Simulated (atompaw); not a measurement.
**PBE PAW (atompaw) dataset for Ac, scalar-relativistic all-electron reference.**

atompaw 4.2.0.5 was run on this input:

```
Ac 89
GGA-PBE scalarrelativistic loggrid 2001 logderivrange -5 5 251
7 7 6 4 0 0
7 1 0
6 2 1
0 0 0
c
c
c
c
c
v
v
c
c
c
c
v
v
c
c
c
v
c
3
3.00 2.75 2.50 1.50
n
n
y
0.5
n
y
0.25
y
2.5
n
custom polynom gramschmidtortho sinc
4 0 troulliermartins
2.70
3.00
2.85
3.00
3.00
3.00
2.90
2.90
PWSCFOUT
UPFDX 0.0125d0 UPFXMIN -7.d0 UPFZMESH 89.d0
END
```

Command:

```bash
atompaw < Ac.input > Ac.log
```

Resulting log (summary file):

```
Completed calculations for Ac (AE)

 Exchange-correlation type: GGA, Perdew-Burke-Ernzerhof

 Radial integration grid is logarithmic
 r0 =   7.7773785E-05 h =   6.9218669E-03   n =      2001 rmax =   8.0000000E+01

 Scalar relativistic calculation

 AEatom converged in  40 iterations
   nz     =  89.00
   delta  =       1.132838270685E-14

 All Electron Orbital energies:
  n  l      occupancy      energy
  1  0      2.0000000E+00 -7.8735200E+03
  2  0      2.0000000E+00 -1.4534935E+03
  3  0      2.0000000E+00 -3.6245402E+02
  4  0      2.0000000E+00 -9.0062578E+01
  5  0      2.0000000E+00 -1.9314313E+01
  6  0      2.0000000E+00 -2.9831742E+00
  7  0      2.0000000E+00 -2.8995750E-01
  2  1      6.0000000E+00 -1.2199259E+03
  3  1      6.0000000E+00 -2.9707685E+02
  4  1      6.0000000E+00 -6.8690364E+01
  5  1      6.0000000E+00 -1.2872067E+01
  6  1      6.0000000E+00 -1.4788975E+00
  7  1      0.0000000E+00 -8.7043234E-02
  3  2      1.0000000E+01 -2.3762202E+02
  4  2      1.0000000E+01 -4.6248683E+01
  5  2      1.0000000E+01 -5.8893717E+00
  6  2      1.0000000E+00 -1.6554072E-01
  4  3      1.4000000E+01 -2.2105491E+01

 Total energy
   Total                    :   -51407.75557355654018

 ---
 Completed calculations for Ac (SC)

 Exchange-correlation type: GGA, Perdew-Burke-Ernzerhof

 Radial integration grid is logarithmic
 r0 =   7.7773785E-05 h =   6.9218669E-03   n =      2001 rmax =   8.0000000E+01

 Scalar relativistic calculation

 SCatom converged in   4 iterations
   nz     =  89.00
   delta  =       2.350430996405E-14

 Valence Electron Orbital energies:
  n  l      occupancy      energy
   6  0      2.0000000E+00 -2.9831742E+00
   7  0      2.0000000E+00 -2.8995751E-01
   6  1      6.0000000E+00 -1.4788975E+00
   7  1      0.0000000E+00 -8.7043234E-02
   6  2      1.0000000E+00 -1.6554072E-01

 Total energy
   Total                    :   -51407.75557357989601
   Valence                  :     -937.43752283256606

 PAW parameters:
       lmax =            3
         rc =    3.0072825035512536
        irc =         1527
   rc_shape =    2.7675769937134005
    rc_vloc =    2.5119597116742596
    rc_core =    1.5050473335635723
   Vloc: Norm-conserving Troullier-Martins with l= 4;e=   0.0000E+00
   Projector type: polynomial pseudization + Gram-Schmidt ortho.
   Sinc^2 compensation charge shape zeroed at   2.7676E+00

 Number of basis functions     8
 No.   n  nodes  l      Energy         Cp coeff         Occ
  1    6    5    0   -0.2983174E+01  0.1000000E+01  0.2000000E+01
  2    7    6    0   -0.2899575E+00  0.1428553E+00  0.2000000E+01
  3    6    4    1   -0.1478898E+01  0.1000000E+01  0.6000000E+01
  4    7    5    1   -0.8704323E-01  0.6838886E-01  0.0000000E+00
  5    6    3    2   -0.1655407E+00  0.1000000E+01  0.1000000E+01
  6  999    4    2    0.5000000E+00  0.8836936E-02  0.0000000E+00
  7  999    1    3    0.2500000E+00  0.1000000E+01  0.0000000E+00
  8  999    2    3    0.2500000E+01 -0.5855540E+00  0.0000000E+00

 Eigenvalues of overlap operator (in the basis of projectors):
    1        4.28089457E-04
    2        1.28096464E-01
    3        4.29679378E-01
    4        9.54225171E-01
    5        4.84534005E+00
    6        1.62373284E+01
    7        3.22883434E+01
    8        5.96943097E+02

 Orbital leakage outside PAW augmentation regions
   orb  is_core?  %out_of_sphere
   1 0    T           0.00
   2 0    T           0.00
   3 0    T           0.00
   4 0    T           0.00
   5 0    T           0.00
   6 0    F           1.22
   7 0    F          83.94
   2 1    T           0.00
   3 1    T           0.00
   4 1    T          -0.00
   5 1    T           0.00
   6 1    F           7.40
   7 1    F          96.02
   3 2    T           0.00
   4 2    T           0.00
   5 2    T           0.01
   6 2    F          57.73
   4 3    T           0.00

 Summary of PAW energies
   Total valence energy     :   -937.43752585686593
   Smooth energy            :    -31.74973624760968
   One center               :   -905.68778960925624
   Smooth kinetic           :     14.34651040282657
   Vloc energy              :    -25.19242562447863
   Smooth exch-corr         :    -24.61166773676466
   One-center xc            :   -864.96817719745729
```

The run took about 14 s on one core of a shared server CPU.
